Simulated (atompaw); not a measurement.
U: PAW (atompaw) pseudisation with PBE, scalar-relativistic reference atom.

```json
{
 "Element": "U (Z = 92)",
 "Generator": "atompaw 4.2.0.5",
 "Type": "PAW",
 "Functional": "PBE",
 "Relativity": "scalar-relativistic",
 "Frozen core": "[Xe] 4f14 5d10",
 "Valence charge": "14",
 "Reference configuration": "5f2 6s2 6p6 6d2 7s2 7p0",
 "Partial waves": "6s (bound): rc 2.65 bohr; 7s (bound): rc 3.00 bohr; 6p (bound): rc 2.00 bohr; 7p (bound, empty): rc 2.70 bohr; 6d (bound): rc 3.00 bohr; 6d channel at 5.05 Ry: rc 3.00 bohr; 5f (bound): rc 1.60 bohr; 5f channel at 1.7 Ry: rc 1.60 bohr",
 "Local potential": "bessel scheme, radius 2.80 bohr",
 "Core correction": "smooth core density matched at 2.20 bohr",
 "Augmentation charge": "besselshape compensation charge, radius 2.50 bohr; PAW radius 3.00 bohr; waves and projectors: custom rrkj gramschmidtortho"
}
```

All-electron outer shells of the reference configuration (PBE, scalar-relativistic, ld1.x):

```csv
shell,level (eV),outermost node (bohr),outermost maximum (bohr)
5p,-211.75,0.41,0.71
5d,-103.25,0.43,0.79
6s,-50.63,0.78,1.34
6p,-25.30,0.88,1.59
5f,-6.34,0.44,1.04
7s,-4.59,1.73,3.37
6d,-3.10,1.07,2.29
7p,-1.22,2.17,4.79
```

Question: Does the generator finish with these settings?

Answer: Yes, a potential is produced.

Question: Estimate the cutoffs (Ry, on a coarse ladder) from which the occupation-weighted sum of valence levels, in a spherical-Bessel basis at the reference potential, stays within 10 and 1 mRy of its value at 400 Ry.

Answer: 50 Ry and 80 Ry.

Question: What does a ghost test show?

Answer: No extra level below or beside the all-electron valence levels (s, p, d, f tested).

Question: Is the overlap operator S = 1 + Σ q|β⟩⟨β| positive definite (Bessel basis up to 400 Ry)?

Answer: Yes: its lowest eigenvalue is 0.08 (p channel).

Question: Which valence shell sets the plane-wave cutoff?

Answer: 5f: its level needs 70 Ry to come within 1 mRy, against 18 Ry for 6p.

Time and hardware: the atompaw run behind this took 28 s of wall time on one thread (processor not recorded).
